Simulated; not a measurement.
Input:

Input:
```yaml
crystal:
  periodic: [false, false, false]
  atoms:
    - {symbol: C, position_ang: [-1.20549120, -0.27413528, -0.01142588]}
    - {symbol: C, position_ang: [0.10214563, 0.02322847, 0.00096816]}
    - {symbol: C, position_ang: [1.29544689, 0.29459169, 0.01227850]}
    - {symbol: H, position_ang: [-1.60592350, -1.04784115, 0.64194216]}
    - {symbol: H, position_ang: [-1.88926277, 0.25301671, -0.67507022]}
    - {symbol: H, position_ang: [2.34257840, 0.53271512, 0.02220342]}
basis:
  gaussian:
    orbitals: aug-cc-pVDZ
total_charge: 1
magnetization: {spin_polarized: false}
correlation: {method: ccsd_t, electrons: outside_noble_gas}
output: {forces: true}
```

What final total energy does it print?

-115.36809 Eh (CCSD(T)/aug-cc-pVDZ). The basis has 96 functions.
